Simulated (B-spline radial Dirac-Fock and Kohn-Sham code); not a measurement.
Method: multi-electron Dirac-Fock with separately optimised hole states, Breit and Lamb-shift corrections added in first order. Computed with a B-spline atomic structure program. The model has no electron correlation.

Question: Identify the element and charge state from the binding energies below (tabulated ground configuration; the least bound level is included).

```csv
level,binding energy (eV)
2s,21770.0
3p3/2,4315.9
3d3/2,3735.8
5d3/2,112.1
5d5/2,104.0
6s,55.29
6d,4.51
```

Answer: U: Z = 92 with 92 electrons, [Rn] 5f3 6d1 7s2.

Question: An atom or ion in its tabulated ground configuration has these computed binding energies (the last is its least bound level). Which is it?

```csv
level,binding energy (eV)
L2,30882.2
N3,1648.9
N5,1219.4
N7,742.5
O4,220.3
P1,103.4
"P4,5",14.11
```

Answer: Db⁺: Z = 105 with 104 electrons, [Rn] 5f14 6d2 7s2.
